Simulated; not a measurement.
Stepwise reaction of `CO[SiH2]OC` with hydrogen fluoride, as a gas-phase model of exchange steps in deposition or etching. ΔE in kJ/mol; ΔG adds harmonic PBE0-D4 terms to CCSD(T)/CBS, at 1 bar.

Calculated with an electronic-structure code (gas phase, PBE0-D4/def2-TZVP geometries, no zero-point term in ΔE). CCSD(T)/CBS is the MP2 limit (def2-TZVPP, def2-QZVPP) plus CCSD(T) − MP2 in def2-TZVPP, frozen cores. This one scheme is used for every species. Functionals use def2-TZVPP. B3LYP here is the variant with VWN-RPA as its local correlation; programs differ in this. One conformer a species, not always the lowest.

| step | reaction | PBE-D4 | B3LYP-D4 | ωB97M-V | CCSD(T)/CBS | ΔG(400 K) |
| --- | --- | --- | --- | --- | --- | --- |
| 2 | `CO[SiH2]F` + H–F → `F[SiH2]F` + CH₃OH | -35.9 | -36.8 | -37.8 | -35.3 | -36.0 |

Problem. Give the row of step 1, `CO[SiH2]OC` + H–F → `CO[SiH2]F` + CH₃OH. (An estimate is asked.)

Solution. The program gave:
| step | reaction | PBE-D4 | B3LYP-D4 | ωB97M-V | CCSD(T)/CBS | ΔG(400 K) |
| --- | --- | --- | --- | --- | --- | --- |
| 1 | `CO[SiH2]OC` + H–F → `CO[SiH2]F` + CH₃OH | -40.3 | -41.6 | -42.6 | -39.5 | -43.9 |

Problem. By hand: ΔE of the 2 steps together at CCSD(T)/CBS.

Solution. (-39.5) + (-35.3) = -74.8 kJ/mol, or -37.4 kJ/mol a step.

In ΔE the steps differ by no more than 4.2 kJ/mol. All are downhill at CCSD(T)/CBS. ΔG lies between -43.9 and -36.0 kJ/mol a step. PBE-D4 differs from CCSD(T)/CBS by -0.8 to -0.6 kJ/mol a step. Isolated molecules leave out the surface, adducts and barriers. Largest T1 diagnostic: 0.012.

Wall-clock times of runs on species here (2 to 13 atoms): PBE0-D4/def2-TZVPP single point (5 runs), 0.15 to 3.3 s each; B97M-V/def2-TZVPP single point (5 runs), 0.45 to 11 s each; CCSD(T)/def2-TZVPP single point (5 runs), 0.25 s to 2.5 min each; PBE0-D4/def2-TZVP vibrational analysis (5 runs), 1.2 s to 3.4 min each. They ran on 2 to 4 threads of Arm Neoverse V2 or Intel Xeon Platinum 8259CL (where recorded). Some hosts were shared, so the times are rough. The program was a development build.
